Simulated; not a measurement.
Results of a calculation; reference values are marked as such.
The francium ion Fr+ inside a hard spherical wall (all orbitals vanish at R), configuration held at [Rn] and not refilled when levels cross. Code: a radial shooting solver on a logarithmic mesh with Libxc functionals. Model: scalar-relativistic Kohn-Sham, LDA (Slater exchange, VWN5 correlation), spin-polarised, spherical densities, finite nucleus; Fermi nuclear charge, rms radius 5.6951 fm. Eigenvalues in eV for spin up, with the zero of energy where the potential of the charges vanishes at infinity; a dash marks a level that is unbound or too diffuse for the functional's potential to be trusted. A positive occupied level is held by the wall or, in an anion where self-interaction has pushed it up, behind a barrier. The pressure on the wall is -dE/dV.

\begin{tabular}{lrrrrrrrrr}
R (bohr) & E (hartree) & kinetic (hartree) & e(5p) & e(5d) & e(6s) & e(6p) & e(7s, empty) & e(6d, empty) & pressure (GPa) \\ \hline
free & -24235.8187 & 27869.601 & -148.97 & -63.092 & -34.011 & -17.613 & -5.989 & -4.139 & 0 \\
15 & -24235.8187 & 27869.601 & -148.97 & -63.092 & -34.011 & -17.613 & -5.989 & -4.139 & < 0.0001 \\
12 & -24235.8187 & 27869.601 & -148.97 & -63.092 & -34.011 & -17.613 & -5.982 & -4.130 & < 0.0001 \\
10 & -24235.8187 & 27869.601 & -148.97 & -63.092 & -34.011 & -17.613 & -5.937 & -4.092 & < 0.0001 \\
8 & -24235.8185 & 27869.603 & -148.96 & -63.084 & -34.005 & -17.607 & -5.633 & -3.895 & 0.00956 \\
3.5 & -24234.9645 & 27874.658 & -140.57 & -55.075 & -27.182 & -9.209 & 28.313 & 13.671 & 315 \\
2 & -24214.7565 & 27956.915 & -89.612 & -5.832 & 44.377 & 84.476 & 266.27 & 144.67 & 30900 \\
1.5 & -24153.4019 & 28165.286 & -14.511 & 79.290 & 218.02 & 290.73 & 680.29 & 384.20 & 256000 \\
\end{tabular}

Time and hardware: 8 timed runs behind this took 0.34 to 0.41 s of wall time each (median 0.39 s), on one thread (processor not recorded).
